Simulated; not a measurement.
All-electron atom: Pt I in [Xe] 4f14 5d9 6s1.

Calculated with a radial shooting solver on a logarithmic mesh with Libxc functionals: Dirac Kohn-Sham, PBEsol, spin-unpolarised, spherical densities, finite nucleus; open shells fill j = l - 1/2 first; Fermi nuclear charge, rms radius 5.427 fm.

Energy parts (hartree):
| part | energy |
|---|---|
| total | -18437.7291 |
| kinetic | 21079.7670 |
| electron-nucleus | -46353.7083 |
| Hartree | 7188.1475 |
| exchange-correlation | -351.9354 |

Orbitals (lengths in bohr, moments of r in powers of bohr; r(90%) holds 90 % of the orbital's charge):
orbital,occ.,eigenvalue (hartree),r(90%),<r^2>
1s1/2,2,-2875.428,0.0313,0.0004065
2s1/2,2,-504.7912,0.112,0.006149
2p1/2,2,-484.0016,0.0984,0.004358
2p3/2,4,-420.5028,0.110,0.005548
3s1/2,2,-118.5515,0.275,0.03998
3p1/2,2,-109.1796,0.266,0.03649
3p3/2,4,-95.22305,0.288,0.04294
3d3/2,4,-79.54635,0.261,0.03300
3d5/2,6,-76.53689,0.267,0.03475
4s1/2,2,-25.45618,0.596,0.1947
4p1/2,2,-21.47483,0.608,0.1990
4p3/2,4,-18.14752,0.656,0.2323
4d3/2,4,-11.60998,0.690,0.2469
4d5/2,6,-10.99113,0.707,0.2588
4f5/2,6,-2.63763,0.828,0.3203
4f7/2,8,-2.51067,0.840,0.3297
5s1/2,2,-3.72938,1.37,1.021
5p1/2,2,-2.45783,1.50,1.212
5p3/2,4,-1.90746,1.66,1.463
5d3/2,4,-0.25563,2.62,3.299
5d5/2,5,-0.20681,2.79,3.701
6s1/2,1,-0.20922,4.39,9.797
6p1/2,0,-0.04282,7.11,23.76

The highest occupied level is 5d5/2 at -5.628 eV. The density falls to 0.001 e/bohr^3 at r = 4.35 bohr. Summed over all electrons, <r^2> = 61.34 bohr^2, which gives a Langevin (diamagnetic) susceptibility term of -48.6 x 10^-6 cm^3/mol. For comparison, the ionisation energy in NIST's Atomic Spectra Database is 8.959 eV (measured). In exact Kohn-Sham theory the highest level is minus the ionisation energy, but local and semilocal functionals leave it too shallow, through self-interaction and a potential that decays too fast; potentials with the right tail come closer. The electron density at the nucleus is 1.972e+06 e/bohr^3.

Beside tabulated values, note that spin-unpolarised runs miss the spin-polarisation part of the exchange energy of open shells.

Timing: the run behind this took 0.24 s on one thread (processor not recorded).
